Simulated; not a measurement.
`BC(C)=S` + NH₃ → `CC(N)=S` + BH₃  (substitution at a C–B bond)

Calculated with an electronic-structure code (gas phase, PBE0-D4/def2-TZVP geometries, no zero-point term in ΔE). CCSD(T)/CBS adds triple-zeta CCSD(T) − MP2 to the extrapolated MP2 energy (def2 sets, frozen cores). This one scheme is used for every species. Functionals use def2-TZVPP. B3LYP here is the variant with VWN-RPA as its local correlation; programs differ in this. Each species was taken in one conformer, which may not be the lowest. Close contacts that the SMILES don't draw, and that count in the energies: S···B 2.13 Å in `BC(C)=S`.

`BC(C)=S`:

```xyz
9

B    -0.202    1.059   -1.084
C    -0.261   -0.123   -0.113
C     0.413   -0.771    1.014
S    -1.624   -0.518   -0.918
H    -0.646    2.116   -0.740
H     0.472    0.966   -2.070
H     0.506   -0.048    1.831
H     1.439   -1.013    0.716
H    -0.097   -1.669    1.364
```

NH₃:

Z-matrix (Å, degrees):
```
N
H 1 1.013
H 1 1.013 2 107.1
H 1 1.013 2 107.1 3 -114.5
```

`CC(N)=S`:

```xyz
9

C    -0.426    0.577    0.835
C    -0.125    0.109   -0.558
N     0.741   -0.911   -0.624
S    -0.813    0.769   -1.896
H    -1.001    1.498    0.805
H    -1.009   -0.185    1.362
H     0.497    0.742    1.400
H     0.978   -1.292   -1.524
H     1.158   -1.307    0.201
```

BH₃:

Cartesian coordinates in Å:
```
B 0.000 0.000 0.000
H -0.245 1.060 0.491
H -0.667 -0.952 0.271
H 0.912 -0.108 -0.762
```

| level | ΔE (kJ/mol) |
| --- | --- |
| PBE-D4 | 41.8 |
| B97M-V | 33.0 |
| r2SCANh-D4 | 29.7 |
| PBE0 | 31.1 |
| B3LYP | 19.7 |
| LC-ωPBE | 21.1 |
| CCSD/def2-SVP | 11.5 |
| MP2/def2-TZVPP | 29.6 |

Problem. What does CCSD(T)/CBS give? (An estimate is asked.)

Solution. Computed: +29.0 kJ/mol. The listed levels differ from it by 12.8, 4.0, 0.7, 2.1, -9.3, -7.9, -17.5, 0.6 kJ/mol.

Largest T1 diagnostic among the species: 0.019.

Leaving LDA and LC-ωPBE aside and taking each functional with its dispersion term where it has one, the values, not all of them listed here, spread over 34.4 kJ/mol, from BHLYP-D4 to PBE-D4. LDA lies +3.8 kJ/mol from PBE without D4. At CCSD(T), def2-SVP lies −11.2 kJ/mol from the extrapolated value and def2-TZVPP −1.0 kJ/mol. From BLYP to BHLYP (50 % exact exchange), in def2-TZVPP and without D4, ΔE moves by −20.1 kJ/mol.

CCSD(T)/CBS has its own doubt, a few kJ/mol and more with outer-core shells, so smaller differences from it don't rank the levels.

Wall-clock times of runs on species here (4 to 9 atoms): PBE0-D4/def2-TZVPP single point (4 runs), 0.45 to 3.2 s each; PBE-D4/def2-TZVPP single point (4 runs), 0.65 to 2.9 s each; LC-wPBE/def2-TZVPP single point (3 runs), 0.75 to 3 s each; r2SCANh-D4/def2-TZVPP single point (4 runs), 0.75 to 6 s each; PBE0-D4/def2-TZVP relaxation (4 runs), 2 s to 1.9 min each; PBE0-D4/def2-TZVP vibrational analysis (4 runs), 3.5 s to 2.1 min each. They ran on 2 threads of various AMD EPYC and Arm Neoverse processors (where recorded). Some hosts were shared, so the times are rough. The program was a development build.
